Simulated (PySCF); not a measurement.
# Constants of AtCl, step by step

State: ¹Σ⁺, singlet, closed shell. De refers to At + Cl. RHF-based CCSD(T) in PySCF 2.14 with At cc-pVTZ-PP with ECP60, Cl cc-pV(T+d)Z and At cc-pVQZ-PP with ECP60, Cl cc-pV(Q+d)Z (frozen core orbitals: 14; scalar-relativistic core potentials). Correlation energies are extrapolated as n⁻³ (n = 3, 4), Hartree–Fock as (n+1)·exp(−9√n). CV is the change on freezing 5 orbitals instead, in At cc-pwCVTZ-PP with ECP60, Cl cc-pwCVTZ.

```
         Level  Re (Å)  ωe (cm⁻¹)  ωexe (cm⁻¹)  αe (cm⁻¹)  De (eV)
    CCSD(T)/TZ  2.4385      354.7         1.27   0.000401    2.070
    CCSD(T)/QZ  2.4275      358.9         1.21   0.000393    2.236
        HF/CBS  2.4045      385.1        0.951   0.000335    0.810
       MP2/CBS  2.4067      376.2         1.07   0.000365    2.497
      CCSD/CBS  2.4141      370.9         1.10   0.000370    2.155
   CCSD(T)/CBS  2.4220      362.2         1.19   0.000389    2.336
CCSD(T)/CBS+CV  2.4116      364.6         1.19   0.000391    2.364
```

Question: How much is left between CCSD(T)/QZ and the basis-set limit, and how much do the triples give at the limit?

Answer: CCSD(T)/CBS less CCSD(T)/QZ: -5.5 mÅ in Re, +3.3 cm⁻¹ in ωe and +0.100 eV in De. CCSD(T)/CBS less CCSD/CBS: +7.9 mÅ in Re, -8.7 cm⁻¹ in ωe and +0.181 eV in De.

Question: What do the later terms add?

Answer: CV: -10.4 mÅ in Re, +2.4 cm⁻¹ in ωe and +0.028 eV in De, each against the row above.

The T1 diagnostic is 0.009. The open-shell atoms are computed with UHF. Spin–orbit coupling, excitations beyond (T) and corrections to the Born–Oppenheimer picture are left out, and spin–orbit coupling matters for open p, d or f shells this heavy.

The whole job (state search and all basis sets along the bond) took about 22 min on 4 threads of Arm Neoverse V1 (shared host), peak memory 7 GiB.
